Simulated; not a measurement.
Values are calculated unless marked as measured or tabulated.
Sg V, configuration [Hg] 5f14 6p5.75 6d2 7d0.25 (fractional occupations, a model configuration).

Code: a radial shooting solver on a logarithmic mesh with Libxc functionals. Model: scalar-relativistic Kohn-Sham, BLYP, spin-unpolarised, spherical densities, finite nucleus; Fermi nuclear charge, rms radius 5.97 fm (estimated from 0.836 A^(1/3) + 0.57 fm).

Energy parts (Ry):
part                        energy
total                  -80904.3627
kinetic                102497.1451
electron-nucleus      -211191.4892
Hartree                 29018.5013
exchange-correlation    -1228.5199

Orbitals (lengths in bohr, moments of r in powers of bohr):
orbital  occ.  eigenvalue (Ry)      <r>
1s          2        -12182.86  0.01087
2s          2        -2417.436  0.04558
2p          6        -1885.137  0.04465
3s          2        -639.5837   0.1184
3p          6        -496.2486   0.1262
3d         10        -398.6239   0.1159
4s          2        -178.7001   0.2530
4p          6        -132.1922   0.2796
4d         10        -94.99315   0.2886
4f         14        -58.87117   0.2762
5s          2        -45.71520   0.5058
5p          6        -30.50767   0.5793
5d         10        -17.36521   0.6614
5f         14         -5.33238   0.8556
6s          2         -9.79713    1.075
6p       5.75         -6.04087    1.341
6d          2         -3.06400    1.872
7s          0         -2.99427    2.425
7p          0         -2.15808    3.047
7d       0.25         -1.39442    4.151

The highest occupied level is 7d at -18.972 eV. The configuration is held as typed, so some empty levels lie below it. The density falls to 0.001 e/bohr^3 at r = 3.59 bohr.

The calculation behind this took 0.26 s of wall time on one thread (processor not recorded).
